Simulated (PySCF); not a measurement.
## Dipole moment and polarisability of In(py)Me3

Species: In(py)Me3, C8H14InN.
Structure used (PBE0-D3(BJ)/def2-SVP), in Å, numbered top down from 1:
```xyz
24
C8H14InN angstrom
In     0.0065    0.0270   -1.6985
N      0.0007   -0.0307    0.7179
C      0.9930    0.5336    1.4080
C      1.0142    0.5547    2.7992
C     -0.0401   -0.0373    3.4903
C     -1.0726   -0.6280    2.7657
C     -1.0098   -0.6012    1.3759
H      1.7999    0.9782    0.8181
H      1.8453    1.0269    3.3259
H     -0.0561   -0.0396    4.5829
H     -1.9172   -1.1056    3.2654
H     -1.7914   -1.0566    0.7606
C      2.1851    0.0770   -1.9020
H      2.4746   -0.1231   -2.9459
H      2.6610   -0.6946   -1.2760
H      2.6049    1.0585   -1.6293
C     -1.1111    1.8884   -1.9336
H     -2.0984    1.8213   -1.4500
H     -1.2761    2.1117   -2.9995
H     -0.5671    2.7386   -1.4934
C     -1.0583   -1.8662   -1.9619
H     -2.1291   -1.7719   -1.7193
H     -0.6255   -2.6596   -1.3321
H     -0.9902   -2.2021   -3.0088
```

Level: PBE0/def2-SVPD (PySCF), static field, nuclei fixed, core orbitals frozen in the response. The polarisability tensor in these axes (au):

```
x   141.07  13.32   0.17
y    13.32 124.99  -0.36
z     0.17  -0.36 156.83
```

Question: What are the eigenvalues, a third of the trace, and Δα (Δα² = ½Σ(αi − αj)² over the three pairs)?

Answer: Principal values 117.47, 148.59 and 156.84 au; mean 140.96 au = 20.89 Å³ = 23.24 × 10⁻⁴⁰ C²·m²/J; Δα = 35.96 au (26 % of the mean).

Question: What is the dipole moment, and where does it point?

Answer: (-0.01, -0.14, 5.64) D, 5.64 D in size, pointing from the negative to the positive side. Measured along this direction, the outermost atoms are H19, H24 and H14 at the negative end and H10 at the positive end.

Question: In TDDFT the mean static polarisability is Σ f/ω² over all singlet excitations (ω in hartree). How much of it do the 10 lowest give? Their energies (eV) and oscillator strengths: 3.74, 0.0232; 3.82, 0.0008; 4.23, 0.0001; 4.33, 0.0001; 5.12, 0.0025; 5.54, 0.0729; 5.60, 0.0087; 5.61, 0.0014; 5.64, 0.1108; 5.99, 0.0073.

Answer: They add up to 6.07 au, 4.3 % of the 140.96 au; the largest single term is 2.57 au, from the state at 5.64 eV. Terms in order: 1.23, 0.04, 0.00, 0.01, 0.07, 1.76, 0.20, 0.03, 2.57, 0.15 au. Higher excitations give the rest. The strengths listed sum to 0.228.

Question: What molar refraction does this α imply?

Answer: Lorentz–Lorenz: R = (4π/3)N_A α = 2.5225 cm³/(mol·Å³) × 20.89 Å³ = 52.7 cm³/mol, in the limit of long wavelengths.

Question: Find the Langevin capture rate constant for NO+ (29.998 u) meeting this molecule (239.017 u), k = 2.342 × 10⁻⁹ cm³/s × √(α in Å³ / reduced mass in u).

Answer: The reduced mass is 26.65 u, so k = 2.07 × 10⁻⁹ cm³/s. The formula leaves out the permanent dipole, which adds to the capture rate.

One conformer (not necessarily the lowest) at the PBE0-D3(BJ)/def2-SVP geometry, without solvent, vibrations or thermal averaging. Atoms past krypton carry effective core potentials; spin–orbit coupling is left out.

Timing: the TDDFT PBE0/def2-SVPD run behind this (24 atoms in its input) took 2.3 min of wall time on one thread of Intel Xeon Platinum 8581C, with a peak memory of 1.6 GiB. The host was shared, so the time is rough.
